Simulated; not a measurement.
Removal energies from the francium ion Fr5+, [Hg] 6p2, by Delta-SCF beside the eigenvalue of the level emptied. All-electron calculation, scalar-relativistic Kohn-Sham, r2SCAN, spin-polarised, spherical densities, finite nucleus; meta-GGA in the generalised Kohn-Sham scheme; Fermi nuclear charge, rms radius of each element as measured or else 0.836 A^(1/3) + 0.57 fm. Program: a radial shooting solver on a logarithmic mesh with Libxc functionals. Open shells are filled with parallel spins first.

removed from                  final configuration  Delta-SCF (eV)  -eigenvalue (eV)
6p                                       [Hg] 6p1          64.890            59.618
6s                         [Xe] 4f14 5d10 6s1 6p2          82.200            76.628
5d                          [Xe] 4f14 5d9 6s2 6p2          120.97            111.75
5p            [Kr] 4d10 4f14 5s2 5p5 5d10 6s2 6p2          210.45            200.13

Timing: 5 timed runs behind this needed 0.28 to 0.29 s of wall time each (median 0.29 s), on one thread (processor not recorded).
